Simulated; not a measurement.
Reactions of AlH$_{5}$O$_{3}$Si (`O[SiH](O)[O][AlH2]`).

Calculated with an electronic-structure code (gas phase, PBE0-D4/def2-TZVP geometries, no zero-point term in ΔE). CCSD(T)/CBS adds triple-zeta CCSD(T) − MP2 to the extrapolated MP2 energy (def2 sets, frozen cores). This one scheme is used for every species. One conformer a species, not always the lowest.

Question: Order these by ΔE at CCSD(T)/CBS, lowest first. (Estimate.)
A. `O[SiH](O)[O][AlH2]` + `O[SiH2]F` → `O[SiH](O)O[SiH2]F` + `[OH][AlH2]`
B. `O[SiH](O)[O][AlH2]` + `O[SiH2]C[SiH](O)Cl` → `O[SiH](O)C[SiH](O)Cl` + `O[SiH2][O][AlH2]`
C. `O[SiH](O)[O][AlH2]` + `C=C[SiH2]S` → `C=C[SiH2][S][AlH2]` + `O[SiH](O)O`
D. `O[SiH](O)[O][AlH2]` + `C[SiH](N)Cl` → `C[SiH](Cl)[NH][AlH2]` + `O[SiH](O)O`
E. `O[SiH](O)[O][AlH2]` + H₂O → `O[SiH](O)O` + `[OH][AlH2]`
F. `O[SiH](O)[O][AlH2]` + `FC[SiH2][SiH3]` → `F[CH]([AlH2])[SiH2][SiH3]` + `O[SiH](O)O`
G. `O[SiH](O)[O][AlH2]` + acetaldehyde → `O[SiH2][O][AlH2]` + `O=CCO`
H. `O[SiH](O)[O][AlH2]` + `F[SiH](Cl)Cl` → `O[SiH](O)[Si](F)(Cl)Cl` + `[OH][AlH2]`

Answer: B (-0.9 kcal/mol), A (+1.2 kcal/mol), E (+5.8 kcal/mol), C (+8.3 kcal/mol), D (+13.3 kcal/mol), H (+38.7 kcal/mol), F (+41.4 kcal/mol), G (+49.2 kcal/mol).

Largest T1 diagnostic: 0.014, for `CC=O`.

Wall times of runs on species here: PBE0-D4/def2-TZVP vibrational analysis (11 runs), 0.8 s to 3.6 min each. They ran on 2 to 4 threads of various AMD EPYC and Arm Neoverse processors (where recorded), plus one NVIDIA H100 GPU for one of the runs. Some shared hosts and GPUs; development build.
